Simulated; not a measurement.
The numbers below are computed, except where a source is named.
Mg6+, configuration 1s1 2s2 2p3 (not the ground configuration). Level of theory: scalar-relativistic Kohn-Sham, BLYP, spin-polarised, spherical densities, finite nucleus; open shells are filled with parallel spins first; Fermi nuclear charge, rms radius 3.057 fm (a radial shooting solver on a logarithmic mesh with Libxc functionals).

Unscreened Slater integrals over Kohn-Sham orbitals (hartree). They are taken over the spin-up orbitals.

F0(2p,2p): 1.7887
F2(2p,2p): 0.84279
F0(2p,2s): 1.6496
G1(2p,2s): 0.95404
F0(2p,1s): 2.4578
G1(2p,1s): 0.40871
F0(2s,2s): 1.5595
F0(2s,1s): 2.1902
G0(2s,1s): 0.19679
F0(1s,1s): 7.4247

Derived for the open shells (J is the average intra-shell exchange parameter used in DFT+U). 2p: J = F2/5 = 0.1686 hartree.

Timing: the run behind this took 0.65 s on one thread (processor not recorded).
